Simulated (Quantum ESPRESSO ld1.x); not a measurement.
Values are calculated unless marked as measured or tabulated.
Question: These are the eigenvalues of the occupied orbitals of an atom or ion with whole-number occupations (eV). Level of theory: Dirac Kohn-Sham, relativistic LDA (MacDonald-Vosko exchange, VWN5 correlation), spin-unpolarised, spherical densities, point nucleus (ld1.x of Quantum ESPRESSO 7.5).

1s1/2: -129534.654
2s1/2: -30769.875
2p1/2: -30097.419
2p3/2: -25776.727
3s1/2: -12594.190

Which element is it, and in what charge state? The configuration may be excited. Open shells, if any, fill j = l - 1/2 first.

Answer: Z = 94, plutonium, charge +82: Pu82+ in [Ne] 3s2. The list shows which subshells hold electrons but not how many an open one holds; the 1s level, -4760.3 hartree, gives Z - s = 97.6 by -(Z - s)^2/2, which with screening and relativity narrows Z to a few neighbours, and the depths of the outer levels then fix element, charge and occupations together.

The run behind this took 0.8 s on one thread (processor not recorded).
